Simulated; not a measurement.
Reactions of CH5ISi, SMILES `[SiH3]CI`.

Gas-phase electronic energies from the program, PBE0-D4/def2-TZVP geometries. CBS: MP2 limit from def2 TZ/QZ plus the TZ coupled-cluster correction, frozen cores. This one scheme is used for every species. Double bonds are as drawn, so ΔE can hold a change between cis and trans. Functionals use def2-TZVPP. Elements past krypton have def2 core potentials. For Ge, I, Sn, Te outer-core shells are correlated without core-valence functions, which leaves a few kJ/mol of doubt a bond. Scalar relativity is left out up to krypton. Each species was taken in one conformer, which may not be the lowest.

```csv
reaction,ωB97M-V (kJ/mol)
`[SiH3]CI` + `FCO[SiH2]F` → `FC[SiH2]CI` + `O[SiH2]F`,-35
`[SiH3]CI` + `B/C(O)=C(\O)F` → `B/C(O)=C(/O)[SiH3]` + `FCI`,40
`[SiH3]CI` + H₂Te → `[TeH]CI` + SiH₄,45
`[SiH3]CI` + `COB(S)O[SiH3]` → `[SiH3]OB(S)O[SiH3]` + `CCI`,-138
`[SiH3]CI` + `NC(O)=S` → `OC(=S)N[SiH3]` + `CI`,-57
`[SiH3]CI` + `C=C(C)[SiH3]` → `C=C([SiH3])[SiH3]` + `CCI`,-1
`[SiH3]CI` + `OCS` → `OCS[SiH3]` + `CI`,-64
`[SiH3]CI` + `N=C(N)O` → `N/C(O)=N\[SiH3]` + `CI`,-70
`[SiH3]CI` + `C[CH2][GeH3]` → `C[CH]([SiH3])[GeH3]` + `CI`,-2
`[SiH3]CI` + `[F][SnH]([Cl])[Cl]` → `[F][SnH]([SiH3])[Cl]` + `ClCI`,128
```

(1) Give the CCSD(T)/CBS values in the same order. (An estimate is asked.)

Largest T1 diagnostic: 0.016, for `NC(O)=S`.

Answers

(1) The calculation gave: -38, 32, 38, -141, -57, -2, -63, -66, -1, 129 kJ/mol.

Wall times of runs on species here (3 to 14 atoms): PBE0-D4/def2-TZVPP single point (27 runs), 0.25 to 5.5 s each on 2 to 4 threads, plus one NVIDIA H100 GPU for 3 of the runs; PBE0-D4/def2-TZVP vibrational analysis (18 runs), 1.5 s to 3 min each on 2 to 4 threads. They ran on various AMD EPYC, Arm Neoverse and Intel Xeon processors (where recorded). Some hosts and some GPUs were shared, and the program was a development build.
